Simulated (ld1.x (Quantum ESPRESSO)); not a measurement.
Building the PAW potential for Pu (PBE, scalar-relativistic).

Input for ld1.x (Quantum ESPRESSO) 7.5:

```
&input
   title='Pu', zed=94., rel=1, dft='PBE', iswitch=3,
   config='[Rn] 5f5 6d1 7s2 7p0',
   nld=4, rlderiv=3.85, eminld=-6.0, emaxld=5.0, deld=0.02
 /
 &inputp
   pseudotype=3, lpaw=.true., tm=.true., lloc=-1, rcloc=1.40,
   nlcc=.true., rcore=1.75,
   which_augfun='BESSEL', rmatch_augfun=1.05,
   file_pseudopw='Pu.UPF', file_wfcaegen='ae.wfc', file_wfcncgen='nc.wfc', file_beta='beta', file_chi='chi', file_wfcusgen='us.wfc'
 /
8
6S  1  0   2.00   0.00  1.80  1.95  0.0
7S  2  0   2.00   0.00  1.80  1.95  0.0
6P  2  1   6.00   0.00  2.35  2.65  0.0
7P  3  1   0.00   0.00  2.35  2.65  0.0
6D  3  2   1.00   0.00  3.20  3.55  0.0
6D  3  2   0.00   0.90  3.20  3.55  0.0
5F  4  3   5.00   0.00  1.45  1.85  0.0
5F  4  3   0.00   0.35  1.45  1.85  0.0
 &test
   configts(1)='5f5 6s2 6p6 6d1 7s2 7p0'
 /
```

Command:

```bash
ld1.x < Pu.in > Pu.out
```

Output (shortened: banner, matrices, multipoles, cross overlaps and the repeated all-electron block are left out):

```
Program LD1 v.7.5
     --------------------------- All-electron run ----------------------------

     Pu
     scalar relativistic calculation

     atomic number is 94.00
     dft =PBE   lsd =0 sic =0 latt =0  beta=0.20 tr2=1.0E-14
     Exchange-correlation= PBE
                           (   1   4   3   4   0   0   0)
     mesh =1293 r(mesh) = 100.15362 a.u. xmin = -7.00 dx = 0.01250
     1 Ry =  13.60569312 eV, c = 137.03599908

     n l     nl                  e(Ry)          e(Ha)          e(eV)
     1 0     1S 1( 2.00)     -8997.3022     -4498.6511   -122414.5327
     2 0     2S 1( 2.00)     -1696.3150      -848.1575    -23079.5411
     2 1     2P 1( 6.00)     -1397.0969      -698.5484    -19008.4714
     3 0     3S 1( 2.00)      -431.4246      -215.7123     -5869.8302
     3 1     3P 1( 6.00)      -348.8629      -174.4314     -4746.5216
     4 0     4S 1( 2.00)      -111.4805       -55.7402     -1516.7691
     4 1     4P 1( 6.00)       -84.5555       -42.2778     -1150.4367
     3 2     3D 1(10.00)      -279.9509      -139.9755     -3808.9263
     5 0     5S 1( 2.00)       -25.1269       -12.5635      -341.8693
     5 1     5P 1( 6.00)       -16.7157        -8.3579      -227.4288
     4 2     4D 1(10.00)       -58.3861       -29.1930      -794.3833
     6 0     6S 1( 2.00)        -3.8223        -1.9112       -52.0051
     5 2     5D 1(10.00)        -8.0999        -4.0499      -110.2044
     4 3     4F 1(14.00)       -30.9474       -15.4737      -421.0606
     6 1     6P 1( 6.00)        -1.8143        -0.9072       -24.6854
     5 3     5F 1( 5.00)        -0.3787        -0.1894        -5.1528
     6 2     6D 1( 1.00)        -0.1607        -0.0803        -2.1861
     7 0     7S 1( 2.00)        -0.3216        -0.1608        -4.3755
     7 1     7P 1( 0.00)        -0.0828        -0.0414        -1.1270

     final scf error:  1.6E-15 reached in  34 iterations

     Etot =  -59141.971312 Ry,  -29570.985656 Ha, -804667.512355 eV

     Ekin =   70328.837572 Ry,   35164.418786 Ha,  956872.581708 eV
     Encl = -150409.448987 Ry,  -75204.724494 Ha,-2046424.805719 eV
     Eh   =   21919.896836 Ry,   10959.948418 Ha,  298235.389635 eV
     Exc  =    -981.256733 Ry,    -490.628366 Ha,  -13350.677979 eV

     normalization and overlap integrals

     s(1S/1S) =  1.000000  <r> =   0.0132  <r2> =    0.0002  r(max) =   0.0078
     s(2S/2S) =  1.000000  <r> =   0.0554  <r2> =    0.0037  r(max) =   0.0465
     s(2P/2P) =  1.000000  <r> =   0.0520  <r2> =    0.0033  r(max) =   0.0400
     s(3S/3S) =  1.000000  <r> =   0.1431  <r2> =    0.0235  r(max) =   0.1329
     s(3P/3P) =  1.000000  <r> =   0.1479  <r2> =    0.0254  r(max) =   0.1362
     s(4S/4S) =  1.000000  <r> =   0.3091  <r2> =    0.1078  r(max) =   0.2957
     s(4P/4P) =  1.000000  <r> =   0.3340  <r2> =    0.1266  r(max) =   0.3148
     s(3D/3D) =  1.000000  <r> =   0.1347  <r2> =    0.0212  r(max) =   0.1115
     s(5S/5S) =  1.000000  <r> =   0.6388  <r2> =    0.4559  r(max) =   0.6106
     s(5P/5P) =  1.000000  <r> =   0.7204  <r2> =    0.5822  r(max) =   0.6748
     s(4D/4D) =  1.000000  <r> =   0.3462  <r2> =    0.1378  r(max) =   0.3188
     s(6S/6S) =  1.000000  <r> =   1.4032  <r2> =    2.1994  r(max) =   1.2927
     s(5D/5D) =  1.000000  <r> =   0.8412  <r2> =    0.8033  r(max) =   0.7647
     s(4F/4F) =  1.000000  <r> =   0.3404  <r2> =    0.1353  r(max) =   0.2744
     s(6P/6P) =  1.000000  <r> =   1.7453  <r2> =    3.4325  r(max) =   1.5399
     s(5F/5F) =  1.000000  <r> =   1.3406  <r2> =    2.2459  r(max) =   0.9819
     s(6D/6D) =  1.000000  <r> =   3.2276  <r2> =   12.6630  r(max) =   2.3261
     s(7S/7S) =  1.000000  <r> =   3.9388  <r2> =   17.5808  r(max) =   3.3425
     s(7P/7P) =  1.000000  <r> =   6.0471  <r2> =   42.1976  r(max) =   4.8632

     ------------------------ End of All-electron run ------------------------

     --------------------- Generating PAW atomic setup --------------------

      Generating local potential from pseudized AE potential:
      Matching radius rcloc =   1.4000

      Local pseudo, rcloc= 1.393 Estimated cut-off energy=    12.89 Ry

      Computing core charge for nlcc:

       r > 1.77 : true rho core
       r < 1.77 : rho core = a sin(br)/r    a=   0.73  b=   1.62

      Integrated core pseudo-charge :   0.92
      Wfc-us  6S rcutus= 1.928  Estimated cut-off energy=    14.37 Ry
      Wfc-us  7S rcutus= 1.928  Estimated cut-off energy=    26.89 Ry
      Wfc-us  6P rcutus= 2.669  Estimated cut-off energy=    12.02 Ry
      Wfc-us  7P rcutus= 2.669  Estimated cut-off energy=    21.94 Ry
      Wfc-us  6D rcutus= 3.514  Estimated cut-off energy=     9.32 Ry
      Wfc-us  6D rcutus= 3.514  Estimated cut-off energy=    16.86 Ry
      Wfc-us  5F rcutus= 1.834  Estimated cut-off energy=    47.35 Ry
      Wfc-us  5F rcutus= 1.834  Estimated cut-off energy=    56.81 Ry

     Required augmentation: BESSEL   radius:    1.050000
     Suggested rho cutoff for augmentation: 138.02 Ry

     Estimated PAW energy =-1099.389215 Ryd

     ------------------- End of pseudopotential generation -------------------

     Computing logarithmic derivative in   3.85926
     Computing logarithmic derivative in   3.85926
     Computing the partial wave expansion
     R is outside the sphere for l=    0 j= 0.00
     R is outside the sphere for l=    0 j= 0.00
     R is outside the sphere for l=    1 j= 0.00
     R is outside the sphere for l=    1 j= 0.00
     R is outside the sphere for l=    2 j= 0.00
     R is outside the sphere for l=    2 j= 0.00
     R is outside the sphere for l=    3 j= 0.00
     R is outside the sphere for l=    3 j= 0.00

     ---------------------- Testing the pseudopotential ----------------------

     Pu
     scalar relativistic calculation

     atomic number is 94.00   valence charge is 16.00
     dft = SLA  PW   PBX  PBC   lsd =0 sic =0 latt =0  beta=0.20 tr2=1.0E-14
     mesh =1293 r(mesh) = 100.15362 xmin = -7.00 dx = 0.01250

     n l     nl             e AE (Ry)        e PS (Ry)    De AE-PS (Ry)
     4 3     5F   1( 5.00)       -0.37873       -0.37869       -0.00003
     1 0     6S   1( 2.00)       -3.82231       -3.82227       -0.00003
     2 1     6P   1( 6.00)       -1.81435       -1.81432       -0.00003
     3 2     6D   1( 1.00)       -0.16067       -0.16066       -0.00001
     2 0     7S   1( 2.00)       -0.32159       -0.32159       -0.00001
     3 1     7P   1( 0.00)       -0.08283       -0.08283       -0.00000

     eps = 8.7E-15  iter =  8

     Etot =  -59141.971312 Ry,  -29570.985656 Ha, -804667.512355 eV
     Etotps = -1099.389207 Ry,    -549.694604 Ha,  -14957.952180 eV

     Ekin =     293.269048 Ry,     146.634524 Ha,    3990.128672 eV
     Encl =    -537.064078 Ry,    -268.532039 Ha,   -7307.129026 eV
     Ehrt =     125.662605 Ry,      62.831303 Ha,    1709.726846 eV
     Ecxc =    -981.256783 Ry,    -490.628392 Ha,  -13350.678671 eV
     (Ecc =      -0.574618 Ry,      -0.287309 Ha,      -7.818077 eV)

     ---------------------- End of pseudopotential test ----------------------
```

Note: ghost state, extra bound levels that the all-electron valence spectrum of the same l lacks: s at -139.5 eV (p, d not tested). A true bound ghost makes a file unfit for plane-wave use. Its overlap operator is not positive definite in a basis up to 400 Ry (lowest eigenvalue p -0.18, d -0.66), so the file is unfit for use: the generalised eigenproblem breaks down once the basis is large enough, and its test numbers describe a broken file.

Generation and configuration tests took about 1.9 s on one core of a shared server CPU.
